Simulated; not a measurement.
Polarisability of the plutonium ion Pu+, [Rn] 5f6 7s1, at imaginary frequency. Calculated with a radial shooting solver on a logarithmic mesh with Libxc functionals: scalar-relativistic Kohn-Sham, LB94 model potential, spin-polarised, spherical densities, finite nucleus; open shells are filled with parallel spins first (spin-orbit coupling, left out, can overturn this in heavy ions); Fermi nuclear charge, rms radius 5.8948 fm. Response by self-consistent Sternheimer equations with the Hartree and adiabatic LDA kernel, the relativistic mass of each level held fixed and spin-orbit coupling left out.

w (hartree)  alpha1(iw) (bohr^3)
0.00266                    48.57
0.0143                     48.32
0.0360                     46.98
0.0697                     43.22
0.118                      36.30
0.186                      27.67
0.280                      19.90
0.413                      14.21
0.605                      10.22
0.892                      7.202
1.35                       4.734
2.12                       2.769
3.59                       1.368
6.94                      0.5113
17.5                      0.1142

Static values: alpha1 = 48.58 bohr^3 (7.198 angstrom^3; uncoupled 91.98).

The calculation behind this took 9.6 s on one thread (processor not recorded).
